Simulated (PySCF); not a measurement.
**Computed vibrations of [Eu(Cp)]2+**

[Eu(Cp)]2+ (singlet in the valence; each metal's 4f electrons, 6 of them, lie in its core potential, out of spins and levels). PySCF 2.14.0, RKS PBE0, Eu lcecp-1-SVP with ECP52, C def2-SVP, H def2-SVP; non-relativistic Hamiltonian with scalar-relativistic core potentials where named; density fitting; no spin-orbit coupling. Central differences of gradients.

```xyz
11

Eu    0.0000    0.0000   -0.6694
C     1.2101    0.0000    1.5702
C     0.3739    1.1509    1.5702
C    -0.9790    0.7113    1.5702
C    -0.9790   -0.7113    1.5702
C     0.3739   -1.1509    1.5702
H     2.3046    0.0000    1.6165
H     0.7122    2.1918    1.6165
H    -1.8644    1.3546    1.6165
H    -1.8644   -1.3546    1.6165
H     0.7121   -2.1918    1.6165
```

Run from Python with OMP_NUM_THREADS=2. Where DIIS fails, smearing, a level shift and second-order steps follow.
It took 76 s on 2 threads of Arm Neoverse V2, with other jobs on the host.

What are the harmonic wavenumbers and infrared intensities?

Modes are labelled in C5v; negative numbers are unstable modes, those under 60 cm⁻¹ near the noise; a finer grid moves soft modes by up to 10 cm⁻¹.
```json
{"cm⁻¹": "274", "km/mol": "1.1", "symmetry": "e1"}
{"cm⁻¹": "274", "km/mol": "1.1", "symmetry": "e1"}
{"cm⁻¹": "330", "km/mol": "3.3", "symmetry": "a1"}
{"cm⁻¹": "572", "km/mol": "0.0", "symmetry": "e2"}
{"cm⁻¹": "572", "km/mol": "0.0", "symmetry": "e2"}
{"cm⁻¹": "843", "km/mol": "0.0", "symmetry": "e2"}
{"cm⁻¹": "843", "km/mol": "0.0", "symmetry": "e2"}
{"cm⁻¹": "872", "km/mol": "123.2", "symmetry": "a1"}
{"cm⁻¹": "896", "km/mol": "6.5", "symmetry": "e1"}
{"cm⁻¹": "896", "km/mol": "6.5", "symmetry": "e1"}
{"cm⁻¹": "959", "km/mol": "0.0", "symmetry": "e2"}
{"cm⁻¹": "959", "km/mol": "0.0", "symmetry": "e2"}
{"cm⁻¹": "1035", "km/mol": "18.9", "symmetry": "e1"}
{"cm⁻¹": "1035", "km/mol": "18.9", "symmetry": "e1"}
{"cm⁻¹": "1082", "km/mol": "0.0", "symmetry": "e2"}
{"cm⁻¹": "1082", "km/mol": "0.0", "symmetry": "e2"}
{"cm⁻¹": "1153", "km/mol": "5.6", "symmetry": "a1"}
{"cm⁻¹": "1272", "km/mol": "0.0", "symmetry": "a2"}
{"cm⁻¹": "1427", "km/mol": "0.0", "symmetry": "e2"}
{"cm⁻¹": "1427", "km/mol": "0.0", "symmetry": "e2"}
{"cm⁻¹": "1473", "km/mol": "24.1", "symmetry": "e1"}
{"cm⁻¹": "1473", "km/mol": "24.1", "symmetry": "e1"}
{"cm⁻¹": "3213", "km/mol": "0.0", "symmetry": "e2"}
{"cm⁻¹": "3213", "km/mol": "0.0", "symmetry": "e2"}
{"cm⁻¹": "3223", "km/mol": "88.3", "symmetry": "e1"}
{"cm⁻¹": "3223", "km/mol": "88.3", "symmetry": "e1"}
{"cm⁻¹": "3233", "km/mol": "11.2", "symmetry": "a1"}
```

Is this a minimum?

Yes. Ideal gas at 298.15 K and 1 bar: S = 322.7 J/(mol K), Cp = 87.0 J/(mol K), H − H(0 K) = 15.7 kJ/mol (rigid rotor, harmonic modes, spin degeneracy alone, that of the 4f electrons in the core included).

An lcecp potential fixes the number of 4f electrons, so in runs with it no electron can move into or out of that shell.
